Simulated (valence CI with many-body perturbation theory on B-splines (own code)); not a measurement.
Results of a calculation; reference values are marked as such.
## Bh68+: what the settings do

Level of theory: valence CI with perturbative core correlation (CI+MBPT): three valence electrons over a frozen Dirac-Fock core [Kr], a basis of 6 s, 6 p, 5 d, 5 f, 1 g functions for each j, with the one-electron correlation potential Σ1 (screened to all orders), the two-electron term Σ2, the three-electron term Σ3, Breit, model QED; selected single and double excitations, second order for the rest, scaled by the run's own slope (own B-spline code, finite nucleus).

The last digits are not significant, and no measured levels were compared; by estimate large intervals hold to a few tenths of a per cent, small ones and those within an open d or f shell to about a per cent. The list stops below the first excitations out of the core. Only levels of the ground parity were solved; by the run's estimate the other parity begins above the list, which can be wrong where configurations are misplaced.

The reference run has the lowest level (4d3/2^3) J=3/2 and an ionisation energy of 4980.26 eV. Its largest variational space holds 2178 state functions.

Levels are named by their leading jj configuration (3d3/2^4 stands for four electrons in 3d with j = 3/2), which in mixed levels can hold well under half, so a name can repeat and another be missing. Letters in brackets count levels of one name in rising energy.

Changed runs:
A. Breit term on → off; QED terms on → off; three-electron term on → off
B. size limit of the variational space 10000 → 1500; second order for the rest on → off
C. correlating orbitals by l 3 3 3 3 1 → 4 4 3 0 0
D. box radius (bohr) 2.1642 → 0.2 (bad on purpose)

Excitation energies of the reference run in cm⁻¹, and shifts in cm⁻¹:

| Level | Reference | A | B | C |
| --- | --- | --- | --- | --- |
| (4d3/2^2 4d5/2) J=5/2 [a] | 980522 | +13671 | +4.2 | -592 |
| (4d3/2^2 4d5/2) J=3/2 | 1008520 | +12327 | +1.8 | -203 |
| (4d3/2^2 4d5/2) J=9/2 | 1034840 | +18169 | -0.7 | -49 |
| (4d3/2^2 4d5/2) J=7/2 | 1038880 | +16899 | +4.7 | -24 |
| (4d3/2^2 4d5/2) J=1/2 | 1038950 | +12916 | -1.1 | +174 |
| (4d3/2^2 4d5/2) J=5/2 [b] | 1169450 | +13565 | +8.4 | +1054 |
| Ionisation energy (eV) | 4980.26 | +5.29 | -0.00018 | -0.16 |

Run D: It gave no result. The program said: "index 1 is out of bounds for axis 1 with size 1".

Run times: 5 timed runs behind this (1 unconverged or failed) lasted 0.4 to 35 s of wall time each (median 30 s), on one thread of Arm Neoverse V1. The hosts were shared with other jobs, which can slow a run.
